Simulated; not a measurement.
One change: `CC1BN1` becomes `C[CH]1[NH][AlH]1`.

PBE0-D4/def2-TZVP geometries, multiplicity 1.

```csv
property,`CC1BN1`
HOMO energy (PBE0/def2-TZVPP) / eV,-7.50
LUMO energy (PBE/def2-TZVPP) / eV,-0.78
HOMO energy (B3LYP/def2-TZVPP) / eV,-7.30
HOMO–LUMO gap (ωB97M-V/def2-TZVPP) / eV,11.77
HOMO–LUMO gap (PBE0/def2-TZVPP) / eV,7.70
LUMO energy (B3LYP/def2-TZVPP) / eV,-0.05
```

(1) What does the change do to each property? (Estimate.)

Results:

(1) Computed: 
```csv
property,`C[CH]1[NH][AlH]1`,shift
HOMO energy (PBE0/def2-TZVPP) / eV,-6.33,1.17
LUMO energy (PBE/def2-TZVPP) / eV,-1.50,-0.72
HOMO energy (B3LYP/def2-TZVPP) / eV,-6.15,1.15
HOMO–LUMO gap (ωB97M-V/def2-TZVPP) / eV,9.35,-2.42
HOMO–LUMO gap (PBE0/def2-TZVPP) / eV,5.58,-2.12
LUMO energy (B3LYP/def2-TZVPP) / eV,-0.96,-0.91
```

With PBE0 the HOMO rises by 1.17 eV and the LUMO falls by 0.95 eV, so the gap narrows by about 2.12 eV. PBE moves the HOMO by 1.06 eV and ωB97M-V by 1.23 eV.

B3LYP here is the variant with VWN-RPA as its local correlation; programs differ in this.

Positive LUMOs are unbound, so they and the gaps depend on the basis.

Wall times of runs on species here (10 atoms): PBE0-D4/def2-TZVPP single point (2 runs), 2 to 2.8 s each; PBE0-D4/def2-TZVP vibrational analysis (2 runs), 91 s to 2.2 min each. They ran on 2 threads of Arm Neoverse V1 or Intel Xeon Platinum 8581C. The hosts were shared with other jobs. The program was a development build.
